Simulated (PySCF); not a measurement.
**Checking a proposed structure**

A compound C$_{5}$H$_{11}$NSi$_{2}$ gives the data below (simulated from a calculation) and was assigned the structure `N#CC/C(=C/[SiH3])C[SiH3]`.

$^{13}$C{$^{1}$H} NMR (computed): δ 144.3 (CH2), 142.4 (CH), 133.0 (C), 74.1 (CH), 13.2 (CH2).

$^{1}$H NMR (400 MHz, computed): δ 6.61 (m, 1H), 6.26 (m, 1H), 6.06 (m, 1H), 5.37 (t, 1H), 5.20 (d, 2H), 4.83 (s, 3H), 1.52 (m, 2H).

- GFN2-xTB geometry
- GIAO PBE0/pcSseg-1 shieldings
- program: PySCF 2.14
- in vacuum, one computed conformer, no relativistic terms, rapidly exchanging positions averaged

Referencing at the same level of theory: TMS for $^{1}$H (31.72 ppm), $^{13}$C (186.93 ppm).

(1) Compare with the shifts computed for the proposed structure, pairing carbons in order of shift.

(2) Which isomer fits?

Results:

(1) Atom-mapped SMILES (the numbers label the heavy atoms): `[N:1]#[C:2][CH2:3]/[C:4](=[CH:5]/[SiH3:6])[CH2:7][SiH3:8]`; H(Xn) means a hydrogen on atom n.

```tsv
atom	computed for proposal	given list	difference
C4	160.6	144.3	+16.3
C5	122.0	142.4	-20.4
C2	121.9	133.0	-11.1
C3	30.3	74.1	-43.8
C7	20.4	13.2	+7.2
```

The rms difference is 23.6 ppm and the largest -43.8 ppm at C3 (allylic sp3 CH2). The carbon types in order of shift don't match either: C, CH, C, CH2, CH2 for the proposal against CH2, CH, C, CH, CH2 in the data. The proposal doesn't fit.

(2) SMILES C=C[SiH2]N([SiH3])C1=CC1.

- Carbon types of the structure: 1 × C, 2 × CH, 2 × CH2, leaving 5 H on heteroatoms.
- δC 144.3: terminal =CH2 carbon; an sp2 carbon of a C=C bond.
- δC 142.4: alkene CH; as expected for a trigonal carbon in a double bond.
- δC 133.0: alkene carbon bearing nitrogen; an sp2 carbon of a C=C bond.
- δC 74.1: β carbon of an enol-ether or enamine type C=C; the O or N lone pair pushes π density onto this β carbon and shields it.

Other isomers checked: N#CC/C=C\C[SiH2][SiH3] (rms 28.0 ppm); C/C=C\[Si@@H]1C=C[SiH2]N1 (rms 29.1 ppm).

The data come from this structure; uniqueness wasn't tested.

Shifts are as computed. Against solution values, carbons near 30 ppm lie about +3 ppm off and those near 130 ppm about +5 ppm. Of 1211 compounds with measured shifts, 218 miss one by over three times the rms of a fit or turn the order of signals round; such compounds aren't used in these exercises. No couplings were computed; multiplicities are counted from neighbouring protons, with m where these are inequivalent, close in shift, in a saturated or five-membered ring or joined by F or P, and br s for small geminal =CH2 splittings.

Run times: 4 timed runs behind this (PBE0/pcSseg-1 NMR shielding; inputs of 19 atoms) needed 21 to 65 s of wall time each, on one thread of AMD EPYC 9B45 or Arm Neoverse V1. The hosts were shared with other jobs.
